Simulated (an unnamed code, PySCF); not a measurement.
Process, species as SMILES: Cl[SiH](Cl)N[SiH](Cl)Cl + 6 [H][H] (H2) → 4 Cl (HCl) + N (NH3) + 2 [SiH4] (SiH4)
Geometries: B3LYP-D3(BJ)/def2-TZVP minima from the unnamed code, one conformer each, not searched for the lowest.

Wanted: energy of full hydrogenation (0 K, with B3LYP-D3(BJ) harmonic zero-point energies from PySCF), in kcal/mol. Cores are frozen in the correlated levels unless marked. Spin-orbit coupling is left out. Non-relativistic. Basis-set limits of correlation are two-point, X^-3; Hartree-Fock from the larger set.

CCSD(T)/CBS(cc-pV(T+d)Z,cc-pV(Q+d)Z) (unnamed code) gives 112.1 kcal/mol.

Question: Another calculation gave 106.1 kcal/mol. Which level was it?
A. BLYP/def2-TZVPD (unnamed code)
B. B97M-V/def2-TZVPD (unnamed code)
C. HSE06/def2-TZVPD (unnamed code)
D. wB97M-V/def2-TZVPD (unnamed code)

Answer: B, B97M-V/def2-TZVPD (unnamed code). The others give 108.8 (wB97M-V), 99.6 (HSE06), 93.5 (BLYP) kcal/mol.
